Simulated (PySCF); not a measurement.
Peak assignment

Atom-mapped SMILES (the numbers label the heavy atoms): `[CH3:1][C@@:2]1([C:3]#[N:4])[CH2:5][C@H:6]1[SiH2:7][PH2:8]`. Hydrogens are named by the atom that carries them. Ha(C5) is cis to Si7 on the ring; Ha(Si7) is pro-R; Hb(Si7) is pro-S; Hb(C5) is trans to Si7 on the ring.

[PySCF 2.14.0 with density-fitted response routines: geometry from GFN2-xTB; shielding tensors at PBE0/pcSseg-1 (GIAO); a single conformation; gas phase; equivalent nuclei averaged; non-relativistic]

δ = σ(ref) − σ, references computed at the same level: TMS for ¹³C (σ = 186.93 ppm) and ¹H (σ = 31.72 ppm).

Question: Assign these signals to the numbered atoms. ¹³C{¹H} NMR (computed): δ 129.3 (C), 25.8 (CH2), 23.4 (CH3), 12.7 (CH), 8.5 (C).

Answer: 
129.3 → C3, nitrile carbon: typical of a nitrile
25.8 → C5, three-membered-ring carbon: carbons of three-membered rings are unusually shielded
23.4 → C1, methyl carbon: saturated and bonded to C and H only
12.7 → C6, three-membered-ring carbon: carbons of three-membered rings are unusually shielded
8.5 → C2, three-membered-ring carbon

Question: Assign these signals to the numbered atoms. ¹H NMR (600 MHz, computed): δ 5.02 (m, 1H), 3.99 (m, 1H), 1.59 (s, 3H), 1.53 (m, 1H), 1.22 (m, 2H), 0.66 (m, 1H), 0.51 (m, 1H).

Answer: 
| δ (ppm) | atoms | environment | reason |
| --- | --- | --- | --- |
| 5.02 | Hb(Si7) | hydrogen on a silicon bonded to C, P | – |
| 3.99 | Ha(Si7) | hydrogen on a silicon bonded to C, P | – |
| 1.59 | H(C1) | hydrogen on a methyl carbon | – |
| 1.53 | Hb(C5) | hydrogen on a three-membered-ring carbon | cyclopropane-type protons are shielded by the ring |
| 1.22 | H(P8) | hydrogen on a phosphorus bonded to Si | – |
| 0.66 | Ha(C5) | hydrogen on a three-membered-ring carbon | cyclopropane-type protons are shielded by the ring |
| 0.51 | H(C6) | hydrogen on a three-membered-ring carbon | – |

H(C1) and Hb(C5) lie closer than the usual error of such a calculation, so a measured spectrum could show them in the other order.

Splittings by ³¹P in the carbon and heteronuclear signals aren't shown, as no couplings were computed. Shifts are as computed. Against solution values, carbons near 30 ppm lie about +3 ppm off and those near 130 ppm about +5 ppm. Of 1211 compounds with measured shifts, 218 miss one by over three times the rms of a fit or turn the order of signals round; such compounds aren't used in these exercises. Multiplicities follow the n + 1 count of equivalent neighbours, as no J values were calculated; m marks all less simple cases, F and P coupling included.

The PBE0/pcSseg-1 NMR shielding run behind this (18 atoms in its input) took 2.2 min of wall time on one thread of Intel Xeon at 2.5 GHz, with a peak memory of 0.92 GiB. The host was shared with other jobs.
